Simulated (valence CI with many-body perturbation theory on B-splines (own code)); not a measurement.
Ds¹⁰⁴⁺: what the settings do

Computed by valence CI with perturbative core correlation (CI+MBPT): four valence electrons over a frozen Dirac-Fock core [He], a basis of 6 s, 6 p, 5 d, 3 f, 1 g functions for each j, with the one-electron correlation potential Σ1, the two-electron term Σ2, the three-electron term Σ3, Breit, model QED; selected CI, second order for the rest, scaled by the run's own slope (own B-spline code, finite nucleus).

No measured spectrum was set against this ion. As an estimate, large intervals hold to a few tenths of a per cent, small ones and those within an open d or f shell to about a per cent.

The reference run has the lowest level (2s^2 2p1/2^2) J=0 and an ionisation energy of 49822.0 eV. Its largest variational space holds 6544 state functions.

Levels are named by their leading jj configuration (3d3/2^4 stands for four electrons in 3d with j = 3/2), which in mixed levels can hold well under half, so a name can repeat and another be missing. Letters in brackets count levels of one name in rising energy.

Changed runs:
A. natural orbitals for correlation on → off
B. scale of Σ1 1 → 0
C. highest l with Σ1, explicit Σ2 and valence Breit (higher l get mean screening factors) 3 → 0
D. size limit of the variational space 10000 → 300; second order for the rest on → off (bad on purpose)

Excitation energies of the reference run in × 10³ cm⁻¹, and shifts in cm⁻¹:

```csv
Level,Reference,A,B,C,D
(2s^2 2p1/2 2p3/2) J=1,81758,-25286,-7757,+152059,+8724
(2s^2 2p1/2 2p3/2) J=2,81837,-25068,-7752,+377965,+10568
(2s 2p1/2^2 2p3/2) J=2,86196,-21010,-51,+32466,+12077
(2s 2p1/2^2 2p3/2) J=1,87496,-16489,-56,-100069,+18162
(2s^2 2p3/2^2) J=2,164556,-39179,-15487,+252624,+5415
(2s^2 2p3/2^2) J=0,165501,-36274,-15497,-7224,+4754
(2s 2p1/2 2p3/2^2) J=2 [a],167803,-40881,-7837,+64475,+6626
(2s 2p1/2 2p3/2^2) J=3,168104,-40773,-7818,+472911,+5202
(2s 2p1/2 2p3/2^2) J=0,169337,-33763,-7853,-181892,+5422
(2s 2p1/2 2p3/2^2) J=2 [b],169605,-35120,-7831,+218634,+10217
(2s 2p1/2 2p3/2^2) J=1 [a],169629,-36422,-7830,+26948,+11623
(2s 2p1/2 2p3/2^2) J=1 [b],169667,-35122,-7832,+34254,+12989
Ionisation energy (eV),49822.0,-5.1,-1.2,+54.0,-0.15
```

Cost: 5 timed runs behind this needed 3.2 to 8.9 s of wall time each (median 7.5 s), on one thread of Arm Neoverse N1. The hosts were shared with other jobs.
